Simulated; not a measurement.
Kinetic energies: the exact non-interacting value of the Kohn-Sham orbitals and orbital-free approximations, as 100 (|E| - |E exact|)/|E exact|, negative where the magnitude is too small. Species: Sb [Kr] 4d10 5s2 5p3; Pb2+ [Hg]; Sb4+ [Kr] 4d10 5s1. All-electron calculation, non-relativistic Kohn-Sham, PBE, spin-polarised, spherical densities, point nucleus. Program: a radial shooting solver on a logarithmic mesh with Libxc functionals. Every spin shell is full or empty, so the densities are truly spherical. Functionals are evaluated on that one density, not self-consistently.

functional            Sb     Pb2+     Sb4+
exact (hartree)  6313.03  19522.5  6309.72
Thomas-Fermi       -5.26    -4.57    -5.26
TF + vW           +36.03   +30.54   +36.06
TF + vW/9          -0.67    -0.67    -0.67
TF + vW/5          +3.00    +2.45    +3.00
APBEK              +0.13    +0.05    +0.13
revAPBEK           +0.30    +0.19    +0.30
Perdew 92          -0.66    -0.67    -0.66
Thakkar            -0.57    -0.78    -0.57
Pearson            -0.91    -0.82    -0.91
LKT               +19.04   +15.77   +19.07
DePristo-Kress     -0.09    -0.19    -0.09
Ernzerhof          -0.40    -0.47    -0.39

Run times: 3 timed runs behind this needed 0.21 to 0.31 s of wall time each, on one thread (processor not recorded).
